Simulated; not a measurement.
Abridged output of a molecular run:

```
Functional definition: HF
1599 factors; integrals over basis functions are off by at most 1.1e-3 eV
mean field evaluation 1: about -23556.2041 eV, gradient 3.4e1 eV
mean field evaluation 2: about -23556.4876 eV, gradient 3.4e1 eV
mean field evaluation 4: about -23559.7270 eV, gradient 4.5e0 eV
mean field evaluation 8: about -23559.8024 eV, gradient 3.1e-1 eV
mean field evaluation 16: about -23559.8030 eV, gradient 2.1e-6 eV
mean field -23559.80304641 eV, -865.8067925474 hartree, gradient 2.1e-6 eV, S^2 0.000000; 0 other end points of the search recorded, 0 dependent functions left out
13 core orbitals not correlated: weight in the atoms' cores, before any rotation towards them, 1.000 or more for the frozen orbitals, at most 0.000 for the correlated occupied ones
reference -23559.80304641 eV, -865.8067925474 hartree; 16, 16 occupied and 246, 246 virtual orbitals, 1599 factors
second order -24.55682556 eV of doubles, -0.00000000 eV of singles
cycle   1  -25.35153633 eV  change   -7.9e-1 eV  update   1.1e-1
cycle   2  -25.96798199 eV  change   -6.2e-1 eV  update   3.2e-2
cycle   3  -26.09942983 eV  change   -1.3e-1 eV  update   1.6e-2
cycle   4  -26.09132494 eV  change    8.1e-3 eV  update   3.8e-3
cycle   5  -26.08900816 eV  change    2.3e-3 eV  update   1.7e-3
cycle   6  -26.08931383 eV  change   -3.1e-4 eV  update   5.3e-4
cycle   7  -26.08906193 eV  change    2.5e-4 eV  update   2.2e-4
cycle   8  -26.08900268 eV  change    5.9e-5 eV  update   6.8e-5
cycle   9  -26.08902805 eV  change   -2.5e-5 eV  update   2.7e-5
perturbative correction -1.00457956 eV, -0.0369176178 hartree
Total energy: -23586.89665401 eV, -866.8024642623 hartree
```

Its atoms:

Cartesian coordinates in Å:
```
C 0.331 -0.976 -1.237
Si 0.218 -0.704 0.605
C -0.621 0.961 0.994
F -1.960 0.903 0.610
S 0.213 2.375 0.280
H -0.648 -0.843 -1.704
H 1.040 -0.293 -1.710
H 0.667 -1.995 -1.442
H -0.606 -1.770 1.236
H 1.559 -0.681 1.246
H -0.600 1.157 2.071
H 0.406 1.866 -0.949
```

Task: Which basis set was used?
A. def2-TZVPP
B. def2-QZVPP
C. def2-SVP
D. cc-pV(Q+d)Z

Result: A. It gives 275 functions.

Task: Write the keys of the input that set method, charge and spin (a neutral closed shell needs none for the last two).

Result: 
```yaml
correlation: {method: ccsd_t}
```

Wall-clock times of runs on this molecule (12 atoms): CCSD(T)/def2-SVP single point, 8 s; CCSD(T)/def2-TZVPP single point, 90 s. They ran on 4 threads of Intel Xeon Platinum 8559C (where recorded). Some hosts were shared, so the times are rough. The program was a development build.
